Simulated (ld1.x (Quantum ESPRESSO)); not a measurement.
Values are calculated unless marked as measured or tabulated.
**Pseudopotentials across the periodic table**

Generated with ld1.x 7.5 (TM, RRKJ, ultrasoft, PAW), atompaw 4.2 or ONCVPSP 4.0.1. The cutoff is in Ry: for ld1.x and atompaw files where the sum of valence levels is converged to 10 mRy in a Bessel basis, for ONCV files where the hardest occupied wave has 1 mHa per electron of residual kinetic energy. The error is the largest all-electron minus pseudo excitation energy over each file’s own four to seven test configurations (ionisations up to +4, promotions, holes and added fractions of an electron), all of which were solved. The labels leave out finer settings (local radius, basis sizes, second energies), which also bear on the numbers. Spin-polarised tests are not counted. The rows are a selection from randomly drawn settings: files with unsolved tests, undetermined cutoffs or missed reference levels are left out.

A true bound ghost makes a file unfit for plane-wave use even where its test errors are small: the radial tests pick states by their node count and pass the ghost by.

| element | potential | cutoff (Ry) | largest error (meV) | bound ghosts |
| --- | --- | --- | --- | --- |
| N | ultrasoft, LDA (PZ), scalar-relativistic, rc 0.85/1.50/1.45 (spd), local smoothed, core correction yes, reference 2s2 2p2 | 45 | -255 | none |
| Ru | TM, LDA (PZ), scalar-relativistic, rc 1.95/2.35/1.50 (spd), local p, core correction yes, reference 4d6 5s0 5p0 | 55 | -487 | s |
| Re | TM semilocal, PBE, scalar-relativistic, rc 2.50/3.15/2.30 (spd), local s, core correction yes, reference 5d5 6s1.5 6p0 | 30 | -96 | none |
| Pt | TM, PBEsol, scalar-relativistic, rc 1.90/1.25/1.35 (spd), local s, core correction yes, reference 5p6 5d8 6s0 6p0 | 120 | -538 | none |
| Pb | TM semilocal, PBE, scalar-relativistic, rc 2.10/2.35 (sp), local p, core correction yes, reference 6s2 6p2 | 21 | -610 | none |
| Bi | ultrasoft, PBE, scalar-relativistic, rc 1.90/2.50/2.00 (spd), local smoothed, core correction yes, reference 5d10 6s2 6p2 | 30 | -64 | s, p |
| Rn | RRKJ, LDA (PZ), scalar-relativistic, rc 1.65/1.75/1.90 (spd), local s, core correction no, reference 6s2 6p5 | 35 | +76 | d |

(1) Fill in the row for Mo: TM semilocal, PBE, scalar-relativistic, rc 3.10/1.50/1.95 (spd), local s, core correction yes, reference 4p6 4d5.5 5s0.5 5p0.

(2) Fill in the row for Cl: TM, LDA (PZ), non-relativistic, rc 1.35/1.20/1.05 (spd), local p, core correction no, reference 3s2 3p5.

Answers

(1) cutoff 50 Ry, largest error -86 meV, bound ghosts: none.

(2) cutoff 60 Ry, largest error +321 meV, bound ghosts: none.

Time and hardware: 9 timed runs behind this took 1.2 to 2.7 s of wall time each (median 1.9 s), on one thread (processor not recorded).
